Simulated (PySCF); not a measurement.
NICS in isomers of C9H11P.

Definitions: NICS(0) = −σiso at the ring centroid; NICS(1) = −σiso and NICS(1)zz = −σzz at ±1 Å along the ring normal z. Level: GIAO PBE0/pcSseg-1 (PySCF, non-relativistic, gas phase) on the GFN2-xTB geometries, one conformer each. Atom numbers follow the mapped SMILES.

**Question.** Order these rings by mean NICS(1)zz, lowest (most negative) first (ppm).
A. ring C3–C4–P5–C6–C8 in `[CH2:1]=[CH:2][c:3]1[cH:4][pH:5][c:6]([CH3:7])[c:8]1[CH:9]=[CH2:10]`
B. ring C2–C3–C4–P5–C6–C10 in `[CH3:1][c:2]1[cH:3][cH:4][p:5][c:6]([CH:7]2[CH2:8][CH2:9]2)[cH:10]1`
C. ring C5–C6–C7–C8–C9–C10 in `[CH2:1]=[CH:2][P:3]([CH3:4])[c:5]1[cH:6][cH:7][cH:8][cH:9][cH:10]1`
D. ring C4–C5–C6–C7–C9–C10 in `[CH3:1]/[CH:2]=[P:3]/[c:4]1[cH:5][cH:6][c:7]([CH3:8])[cH:9][cH:10]1`

**Answer.** C (-28.6), D (-27.1), B (-24.1), A (-10.7).

```tsv
SMILES	ring	NICS(0)	NICS(1)	NICS(1)zz	HOMA	rms pucker (Å)	ring atoms with four or more neighbours
C=CP(C)c1ccccc1	6-membered carbocycle; formal bonds all aromatic	-8.2	-11.4	-28.6	1.00	0.00	0
C/C=P/c1ccc(C)cc1	6-membered carbocycle; formal bonds all aromatic	-8.1	-11.0	-27.1	0.99	0.01	0
Cc1ccpc(C2CC2)c1	6-membered ring with P; formal bonds all aromatic	-7.1	-10.1	-24.1	0.92	0.00	0
C=Cc1c[pH]c(C)c1C=C	5-membered ring with P; bonds drawn aromatic by RDKit's count	-4.2	-5.8	-10.7	0.11	0.04	0
```

NICS(0) gives the same order. The isotropic NICS(1) gives the same order. Over the 4 rings with a HOMA value its correlation coefficient with NICS(1)zz is -0.99. HOMA uses Krygowski's 1993 parameters. NICS(1) and NICS(1)zz are means over the two faces.

Run times: 4 timed runs behind this (PBE0/pcSseg-1 NMR shielding; inputs of 21 atoms) took 45 s to 2.9 min of wall time each, on one thread of Arm Neoverse V1 or Intel Xeon 6975P-C (where recorded). Some hosts were shared with other jobs.
